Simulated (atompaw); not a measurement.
Scattering properties, PAW (atompaw) potential for Pb (Z = 82)

```
Element                 : lead (Pb)
Generator               : atompaw 4.2.0.5
Type                    : PAW
Functional              : PBE
Relativity              : scalar-relativistic
Frozen core             : [Xe] 4f14
Valence charge          : 14
Reference configuration : 5d10 6s2 6p1.5 (charge +0.5)
Partial waves           : 6s (bound); 6s channel at 2.75 Ry; 6p (bound); 6p channel at 1.5 Ry; 5d (bound); 5d channel at -1.45 Ry
Local potential         : bessel scheme, radius 2.30 bohr
Core correction         : smooth core density matched at 1.95 bohr
Augmentation charge     : besselshape compensation charge, radius 2.15 bohr; PAW radius 2.40 bohr; waves and projectors: bloechl
```

The phase is arctan(r·u′/u) with u = r·R(r), unwrapped; energies in Ry, scanned from -4 to 5 Ry. A pole is an energy at which the radial function vanishes at the test radius. The pseudo phase is shifted by a multiple of π to meet the all-electron one at the reference energy, and phase errors are pseudo minus all-electron; the curves can meet again beyond the range given. Levels narrower than the energy grid can be missing from the lists of poles.

Problem. For each channel, where are the poles, and over which energies does the pseudopotential scatter like the atom?

Solution.

| channel | radius (bohr) | reference energy (Ry) | poles, all-electron | poles, pseudo | unbroken range about the reference energy with phases within 0.05 rad | phase error 1 Ry above the reference energy (rad) |
| --- | --- | --- | --- | --- | --- | --- |
| s | 2.41 | -1.14 | 0.79 | 0.78 | the whole range | -0.000 |
| p | 2.41 | -0.48 | 2.81 | -0.28, 2.83 | below -0.3 | -3.140 |
| d | 2.41 | -1.82 | -1.58 | -1.58 | below 1.9 | +0.000 |

Note: ghost state, extra bound levels that the all-electron valence spectrum of the same l lacks: p at -3.8 eV. A true bound ghost makes a file unfit for plane-wave use.

Phases in the d channel:

| E (Ry) | all-electron | pseudo |
| --- | --- | --- |
| -4.00 | 1.337 | 1.337 |
| -3.52 | 1.311 | 1.311 |
| -3.04 | 1.269 | 1.269 |
| -2.56 | 1.174 | 1.174 |
| -2.08 | 0.499 | 0.499 |
| -1.60 | -1.556 | -1.556 |
| -1.12 | -1.727 | -1.727 |
| -0.64 | -1.804 | -1.804 |
| -0.16 | -1.872 | -1.871 |
| 0.32 | -1.954 | -1.953 |
| 0.80 | -2.080 | -2.077 |
| 1.28 | -2.312 | -2.300 |
| 1.76 | -2.814 | -2.775 |
| 2.24 | -3.615 | -3.552 |
| 2.72 | -4.130 | -4.087 |
| 3.20 | -4.366 | -4.336 |
| 3.68 | -4.489 | -4.466 |
| 4.16 | -4.565 | -4.544 |
| 4.64 | -4.617 | -4.598 |

The atompaw run behind this took 8.7 s (wall time) on one thread (processor not recorded).
